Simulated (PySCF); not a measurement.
Finite-field polarisability of I⁺ (iodine, charge +1)

[Kr] 4d10 5s2 5p4, high-spin 3P determinant. Computed with PySCF 2.14 in aug-cc-pwCVTZ-PP with ECP28MDF, with a scalar-relativistic core potential. Frozen: 4s2 4p6 4d10. Energy changes in a uniform field (μhartree):

```tsv
axis	F (au)	HF	MP2	CCSD	CCSD(T)
x	0.0032	-101.074	-101.181	-100.945	-101.042
x	0.0064	-404.361	-404.795	-403.851	-404.237
y	0.0031	-100.256	-100.985	-100.581	-100.816
y	0.0062	-401.152	-404.074	-402.457	-403.397
```

By symmetry the remaining axis equals x.

Derive α along x at CCSD(T) from the two fields.

With ΔE = −αF²/2 − γF⁴/24, α = −(16 ΔE(F) − ΔE(2F))/(6F²) = 19.73 bohr³.

And the mean polarisability at each level?

The components xx, yy, zz at CCSD(T) are 19.73, 20.98, 19.73, the third axis being equal by symmetry to one of the two computed. Means: HF 20.11, MP2 20.18, CCSD 20.12, CCSD(T) 20.15 bohr³.
